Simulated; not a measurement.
Results of a calculation; reference values are marked as such.
All-electron atom: Ge4+ in [Ar] 3d10. Code: a radial shooting solver on a logarithmic mesh with Libxc functionals. Model: Dirac Kohn-Sham, LDA (Slater exchange, Perdew-Wang correlation), spin-unpolarised, spherical densities, point nucleus.

Normalised radial functions P(r) = r R(r) (large component), r in bohr:

```
   r/bohr * 2p1/2 (the largest magnitude, 2.25, reaches the edge; | marks zero)
  0.00669 |*
 0.008711 | *
  0.01134 |  *
  0.01477 |    *
  0.01923 |      *
  0.02504 |          *
  0.03261 |               *
  0.04246 |                      *
  0.05529 |                              *
    0.072 |                                       *
  0.09375 |                                                *
   0.1221 |                                                      *
    0.159 |                                                      *
    0.207 |                                               *
   0.2695 |                                  *
   0.3509 |                   *
   0.4533 |        *
   0.5903 |  *
   0.7686 |*
    1.001 *
    1.303 *
    1.697 *
     2.21 *
    2.877 *
    3.747 *
    4.879 *
    6.353 *
```

2p1/2: eigenvalue -1268.4 eV, 0 radial nodes, <r> = 0.181 bohr, 90 % of the charge inside 0.297 bohr.

Timing: the run behind this took 0.16 s of wall time on one thread (processor not recorded).
